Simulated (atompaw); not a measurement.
Cd (Z = 48): PAW (atompaw) pseudisation with LDA (PW92), scalar-relativistic reference atom.

The input file (atompaw 4.2.0.5):

```
Cd 48
LDA-PW scalarrelativistic loggrid 1500 logderivrange -10 5 376
5 5 4 0 0 0
5 0 1.5
5 1 0.5
0 0 0
c
c
c
v
v
c
c
v
v
c
v
2
2.00 1.60 1.80 1.20
n
n
y
-0.45
n
custom polynom2 7 10 vanderbiltortho sinc
bessel
1.55
1.55
1.05
2.00
2.00
2.00
PWSCFOUT
UPFDX 0.0125d0 UPFXMIN -7.d0 UPFZMESH 48.d0
END
```

Command:

```bash
atompaw < Cd.input > Cd.log
```

Resulting log (summary file):

```
Completed calculations for Cd (AE)

 Exchange-correlation type: LDA, Perdew-Wang correlation

 Radial integration grid is logarithmic
 r0 =   1.8068677E-04 h =   8.6729650E-03   n =      1500 rmax =   8.0000000E+01

 Scalar relativistic calculation

 AEatom converged in  29 iterations
   nz     =  48.00
   delta  =       6.102630107194E-15

 All Electron Orbital energies:
  n  l      occupancy      energy
  1  0      2.0000000E+00 -1.9473056E+03
  2  0      2.0000000E+00 -2.8922914E+02
  3  0      2.0000000E+00 -5.3929296E+01
  4  0      2.0000000E+00 -7.8542438E+00
  5  0      1.5000000E+00 -4.8721812E-01
  2  1      6.0000000E+00 -2.5969708E+02
  3  1      6.0000000E+00 -4.4241268E+01
  4  1      6.0000000E+00 -4.9985932E+00
  5  1      5.0000000E-01 -1.3533301E-01
  3  2      1.0000000E+01 -2.9031563E+01
  4  2      1.0000000E+01 -9.4749881E-01

 Total energy
   Total                    :   -11179.04999206152934

 ---
 Completed calculations for Cd (SC)

 Exchange-correlation type: LDA, Perdew-Wang correlation

 Radial integration grid is logarithmic
 r0 =   1.8068677E-04 h =   8.6729650E-03   n =      1500 rmax =   8.0000000E+01

 Scalar relativistic calculation

 SCatom converged in   4 iterations
   nz     =  48.00
   delta  =       4.077772776723E-17

 Valence Electron Orbital energies:
  n  l      occupancy      energy
   4  0      2.0000000E+00 -7.8542438E+00
   5  0      1.5000000E+00 -4.8721811E-01
   4  1      6.0000000E+00 -4.9985932E+00
   5  1      5.0000000E-01 -1.3533301E-01
   4  2      1.0000000E+01 -9.4749881E-01

 Total energy
   Total                    :   -11179.04999206199682
   Valence                  :     -595.76349705103951

 PAW parameters:
       lmax =            2
         rc =    2.0055707784634649
        irc =         1075
   rc_shape =    1.6006484368113243
    rc_vloc =    1.8073166591402086
    rc_core =    1.2022124525930526
   Vloc: truncated form - Vps(r)=A.sin(qr)/r for r<rc
   Projector type: improved polynomial pseudization + Vanderbilt ortho.
   Sinc^2 compensation charge shape zeroed at   1.6006E+00

 Number of basis functions     6
 No.   n  nodes  l      Energy         Cp coeff         Occ
  1    4    3    0   -0.7854244E+01 -0.1370552E+01  0.2000000E+01
  2    5    4    0   -0.4872181E+00 -0.6186840E+02  0.1500000E+01
  3    4    2    1   -0.4998593E+01 -0.1635125E+00  0.6000000E+01
  4    5    3    1   -0.1353330E+00  0.2147361E+02  0.5000000E+00
  5    4    1    2   -0.9474988E+00  0.3484916E+03  0.1000000E+02
  6  999    2    2   -0.4500000E+00  0.3900425E+01  0.0000000E+00

 Eigenvalues of overlap operator (in the basis of projectors):
    1        5.98030492E-02
    2        7.23028555E-01
    3        9.71217301E-01
    4        1.37341658E+01
    5        3.64470500E+02
    6        5.08730204E+02

 Orbital leakage outside PAW augmentation regions
   orb  is_core?  %out_of_sphere
   1 0    T           0.00
   2 0    T           0.00
   3 0    T           0.00
   4 0    F           0.28
   5 0    F          77.93
   2 1    T           0.00
   3 1    T           0.00
   4 1    F           0.98
   5 1    F          93.85
   3 2    T           0.00
   4 2    F          11.13

 Summary of PAW energies
   Total valence energy     :   -595.76361925970923
   Smooth energy            :    114.66885102106571
   One center               :   -710.43247028077496
   Smooth kinetic           :     61.48948672454063
   Vloc energy              :     42.51902782973448
   Smooth exch-corr         :    -17.86193097197786
   One-center xc            :   -280.46489613327424
```

The run took about 3.1 s on one core of a shared server CPU.
